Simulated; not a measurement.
Reactions of C$_{3}$H$_{6}$O$_{3}$, SMILES `O=C(O)CCO`.

Computed with an electronic-structure code on PBE0-D4/def2-TZVP structures; ΔE is electronic, products minus reactants. CCSD(T)/CBS adds triple-zeta CCSD(T) − MP2 to the extrapolated MP2 energy (def2 sets, frozen cores). This one scheme is used for every species, atoms too. For atomizations the MP2-based limit and the directly extrapolated one differ by several kJ/mol either way, and by 10 to 25 for some Ge, Se and Sn compounds, so smaller differences from it don't rank the levels. Functionals use def2-TZVPP. B3LYP here is the variant with VWN-RPA as its local correlation; programs differ in this. Open shells (•) are unrestricted, without spin–orbit coupling. Spin–orbit coupling would lower the free atoms: a little for C, O. One conformer a species, not always the lowest.

| reaction | B3LYP-D4 (kJ/mol) | ωB97M-V (kJ/mol) | HF/CBS(def2) (kJ/mol) | MP2/CBS(def2) (kJ/mol) | CCSD(T)/CBS(def2) (kJ/mol) |
| --- | --- | --- | --- | --- | --- |
| `O=C(O)CCO` → `CC(O)(O)C=O` | 61 | 59 | 68 | 59 | 56 |
| `O=C(O)CCO` + CH₃SH → `CSC(=O)O` + ethanol | -5 | 2 | 15 | -3 | 2 |
| `O=C(O)CCO` → 3 C• + 6 H• + 3 O• | 4985 | 5015 | 3486 | 5135 | 4999 |
| `O=C(O)CCO` + CH₃OH → `COC(=O)CCO` + H₂O | -25 | -25 | -16 | -31 | -30 |
| `O=C(O)CCO` + `N[SiH3]` → `OCCN[SiH3]` + `O=CO` | 52 | 58 | 60 | 59 | 58 |
| `O=C(O)CCO` + CH₄ → `CCCC(=O)O` + H₂O | -29 | -32 | -24 | -46 | -41 |
| `O=C(O)CCO` + H₂ → `O=CCCO` + H₂O | 21 | 22 | 6 | 13 | 11 |
| `O=C(O)CCO` → `COC=C(O)O` | 147 | 154 | 161 | 162 | 155 |
| `O=C(O)CCO` → `COC(O)C=O` | 121 | 124 | 119 | 131 | 123 |
| `O=C(O)CCO` + H₂S → `O=C(O)CS` + CH₃OH | 29 | 34 | 34 | 31 | 33 |

Largest T1 diagnostic: 0.016, for `O=CO`.

Wall times of runs on species here (2 to 15 atoms): PBE0-D4/def2-TZVPP single point (19 runs), 0.05 to 4.9 s each on 2 to 4 threads, plus one NVIDIA H100 GPU for 2 of the runs; PBE0-D4/def2-TZVP vibrational analysis (13 runs), 0.15 s to 3.7 min each on 2 to 4 threads. They ran on various AMD EPYC, Arm Neoverse and Intel Xeon processors (where recorded). Some hosts and some GPUs were shared with other jobs. The program was a development build.
